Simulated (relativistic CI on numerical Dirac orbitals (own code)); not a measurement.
# Forbidden transitions in Bh LXXI

Computed by Dirac-Coulomb-Breit CI, KLI orbitals optimised for each configuration, model QED (radiative potential, 1s self-energy scaled to tabulated hydrogen-like ionisation energies), unscaled Slater integrals (own radial code, finite nucleus).

Configuration list (outside the closed core [Ar] 3d10): 4s2 4p6 4d, 4s2 4p6 4f, 4s2 4p5 4d2, 4s2 4p5 4d 4f, 4s 4p6 4d2, 4s 4p6 4d 4f, 4s2 4p6 5s, 4s2 4p6 5p, 4s2 4p6 5d, 4s2 4p5 4d 5s, 4s2 4p6 5f, 4p6 4d2 4f, 4s2 4p6 5g, 4s 4p6 4f 5s, 4s2 4p5 4d 5p, 4s2 4p5 4d 5d, 4s 4p6 4d 5s, 4p6 4d3, 4p5 4d4, 4p5 4d3 4f, 4p6 4d 4f2, 4p6 4f3, 4p5 4d2 4f2, 4p5 4d 4f3, 4p6 4f2 5s, 4s 4p6 4f2, 4s 4p5 4f3, 4s 4p6 4f 5p, 4s 4p5 4f2 5p, 4p6 4f2 5p. Double excitations out of closed p, d and f shells are left out; levels of such configurations are missing from the list, as are those of other unlisted configurations, and high levels can miss mixing partners. These lack a partner that the ground configuration has and come out too high: 4s2 4p5 4d 5s, 4s2 4p5 4d 5p, 4s2 4p5 4d 5d, 4s2 4p6 5d, 4s2 4p6 5f.

```
λ vac (nm)                       Lower                        Upper  Type   A (s⁻¹)        gf  Branching (%)
   0.84757     4s2 4p5 4d2 4D°_3/2 [3]  4s2 4p5 4d 5s 2F°_7/2 [199]    E2  2.53e+09  2.18e-04            4.6
   0.84853     4s2 4p5 4d2 4D°_5/2 [8]  4s2 4p5 4d 5s 4F°_9/2 [230]    E2  3.66e+09  3.95e-04            8.0
   0.85138     4s2 4p5 4d2 4G°_9/2 [9]  4s2 4p5 4d 5s 4F°_9/2 [230]    E2  6.64e+09  7.22e-04           14.6
   0.85142       4s2 4p6 4d 2D_3/2 [1]      4s2 4p6 5s 2S_1/2 [137]    E2  2.54e+10  5.52e-04           36.5
   0.85143     4s2 4p5 4d2 4F°_5/2 [5]  4s2 4p5 4d 5s 2F°_7/2 [199]    E2  6.05e+09  5.26e-04           11.0
   0.85222     4s2 4p5 4d2 2G°_7/2 [6]  4s2 4p5 4d 5s 2F°_7/2 [199]    E2  1.08e+10  9.41e-04           19.6
   0.85256    4s2 4p5 4d2 4F°_7/2 [10]  4s2 4p5 4d 5s 4F°_9/2 [230]    E2  6.74e+09  7.35e-04           14.8
   0.85508    4s2 4p5 4d2 4P°_5/2 [12]  4s2 4p5 4d 5s 4F°_9/2 [230]    E2  2.55e+09  2.80e-04            5.6
   0.85592   4s2 4p5 4d2 2H°_11/2 [13]  4s2 4p5 4d 5s 4F°_9/2 [230]    E2  5.29e+09  5.81e-04           11.6
   0.86147     4s2 4p5 4d2 2P°_3/2 [7]  4s2 4p5 4d 5s 2F°_7/2 [199]    E2  3.57e+09  3.18e-04            6.5
   0.93029     4s2 4p5 4d2 4G°_9/2 [9]  4s2 4p5 4d 5s 2F°_7/2 [199]    E2  4.73e+09  4.91e-04            8.6
   0.93468   4s2 4p5 4d2 4G°_11/2 [25]  4s2 4p5 4d 5s 4F°_9/2 [230]    E2  1.31e+10  1.72e-03           28.7
   0.93529       4s2 4p6 4d 2D_5/2 [2]      4s2 4p6 5s 2S_1/2 [137]    E2  3.06e+10  8.02e-04           43.9
   0.93572   4s2 4p5 4d2 2H°_11/2 [13]  4s2 4p5 4d 5s 2F°_7/2 [199]    E2  1.45e+10  1.52e-03           26.3
   0.93648    4s2 4p5 4d2 2G°_7/2 [14]  4s2 4p5 4d 5s 2F°_7/2 [199]    E2  3.59e+09  3.78e-04            6.5
   0.94057    4s2 4p5 4d2 4F°_9/2 [27]  4s2 4p5 4d 5s 4F°_9/2 [230]    E2  2.64e+09  3.50e-04            5.8
   0.94402    4s2 4p5 4d2 2F°_7/2 [28]  4s2 4p5 4d 5s 4F°_9/2 [230]    E2  1.92e+09  2.57e-04            4.2
   0.94547    4s2 4p5 4d2 2G°_9/2 [19]  4s2 4p5 4d 5s 2F°_7/2 [199]    E2  3.59e+09  3.85e-04            6.5
    1.7310  4s2 4p5 4d 4f 4I_15/2 [82]  4s2 4p5 4d 4f 2I_13/2 [171]    M1  1.64e+09  1.03e-03           42.7
    1.7388   4s2 4p5 4d2 4G°_11/2 [25]    4s2 4p5 4d2 2G°_9/2 [123]    E2  1.91e+08  8.67e-05            2.7
    1.7388   4s2 4p5 4d2 4G°_11/2 [25]    4s2 4p5 4d2 2G°_9/2 [123]    M1  1.72e+09  7.79e-04           24.2
    1.7409    4s2 4p5 4d2 2D°_5/2 [26]    4s2 4p5 4d2 2F°_5/2 [125]    M1  5.33e+08  1.45e-04            6.9
    1.7473  4s2 4p5 4d 4f 4I_15/2 [82]  4s2 4p5 4d 4f 4G_11/2 [169]    E2  5.23e+08  2.87e-04            9.2
    1.7499    4s2 4p5 4d2 2D°_5/2 [26]    4s2 4p5 4d2 2P°_3/2 [124]    M1  6.94e+08  1.27e-04            4.7
    1.7540   4s2 4p5 4d2 2H°_11/2 [13]    4s2 4p5 4d2 2H°_9/2 [115]    E2  1.88e+08  8.68e-05            2.9
    1.7540   4s2 4p5 4d2 2H°_11/2 [13]    4s2 4p5 4d2 2H°_9/2 [115]    M1  1.69e+09  7.82e-04           26.5
    1.7593    4s2 4p5 4d2 4F°_9/2 [27]    4s2 4p5 4d2 2G°_9/2 [123]    E2  2.76e+08  1.28e-04            3.9
    1.7593    4s2 4p5 4d2 4F°_9/2 [27]    4s2 4p5 4d2 2G°_9/2 [123]    M1  8.38e+08  3.89e-04           11.8
    1.7596     4s2 4p5 4d2 4G°_9/2 [9]    4s2 4p5 4d2 4G°_7/2 [111]    M1  1.37e+09  5.09e-04            2.6
    1.7601    4s2 4p5 4d2 2F°_7/2 [28]    4s2 4p5 4d2 2F°_5/2 [125]    M1  1.79e+09  5.00e-04           23.3
    1.7693    4s2 4p5 4d2 2F°_7/2 [28]    4s2 4p5 4d2 2P°_3/2 [124]    E2  6.32e+08  1.19e-04            4.2
    1.7720    4s2 4p5 4d2 2P°_3/2 [30]    4s2 4p5 4d2 2P°_1/2 [126]    M1  2.04e+09  1.92e-04            7.5
    1.7753    4s2 4p5 4d2 2P°_1/2 [29]    4s2 4p5 4d2 2P°_3/2 [124]    M1  7.02e+08  1.33e-04            4.7
    1.7776  4s2 4p5 4d 4f 2I_11/2 [35]   4s2 4p5 4d 4f 4I_9/2 [135]    M1  1.66e+09  7.87e-04            2.0
    1.7778    4s2 4p5 4d2 2G°_7/2 [16]    4s2 4p5 4d2 2H°_9/2 [115]    E2  1.67e+08  7.92e-05            2.6
    1.7778    4s2 4p5 4d2 2G°_7/2 [16]    4s2 4p5 4d2 2H°_9/2 [115]    M1  1.73e+08  8.21e-05            2.7
    1.7800  4s2 4p5 4d 4f 4H_13/2 [88]  4s2 4p5 4d 4f 2I_13/2 [171]    M1  8.14e+08  5.42e-04           21.2
    1.7885    4s2 4p5 4d2 2G°_9/2 [19]    4s2 4p5 4d2 2H°_9/2 [115]    E2  2.46e+08  1.18e-04            3.8
    1.7885    4s2 4p5 4d2 2G°_9/2 [19]    4s2 4p5 4d2 2H°_9/2 [115]    M1  7.96e+08  3.82e-04           12.4
    1.7903  4s2 4p5 4d 4f 4G_11/2 [86]  4s2 4p5 4d 4f 4G_11/2 [169]    M1  6.69e+08  3.86e-04           11.8
    1.7965    4s2 4p5 4d2 4S°_3/2 [18]    4s2 4p5 4d2 4P°_1/2 [114]    M1  1.22e+09  1.18e-04           22.5
    1.7973  4s2 4p5 4d 4f 4H_13/2 [88]  4s2 4p5 4d 4f 4G_11/2 [169]    M1  5.79e+08  3.36e-04           10.2
    1.8284    4s2 4p5 4d2 2F°_7/2 [31]    4s2 4p5 4d2 2G°_9/2 [123]    E2  2.25e+08  1.13e-04            3.2
    1.8284    4s2 4p5 4d2 2F°_7/2 [31]    4s2 4p5 4d2 2G°_9/2 [123]    M1  2.65e+08  1.33e-04            3.7
    1.8652    4s2 4p5 4d2 2P°_3/2 [32]    4s2 4p5 4d2 2P°_3/2 [124]    M1  7.98e+08  1.66e-04            5.4
```

Terms are leading LS components. Brackets give the number of a level in order of energy, since labels repeat. The list gives strong lines, with weight on those to low levels, among the lowest 400 of 8280 levels, so that lines to higher ones, which can be the strongest, are missing. Levels whose partners in the same complex of configurations lie outside the list can be far off, and so can their lines. Rates are taken at the computed energies, electric ones in the length gauge.

At this charge energies of transitions that change n are usually good to better than 1 %, and those within a shell (Δn = 0) to a few per cent.

LS names give the leading component of a level, which can be under half, so a name can repeat, a term be missing and a line seem to break the LS rules.

The calculation behind this needed 17 s of wall time on one thread of Intel Xeon Platinum 8488C (Sapphire Rapids). The host was shared, so the time is rough.
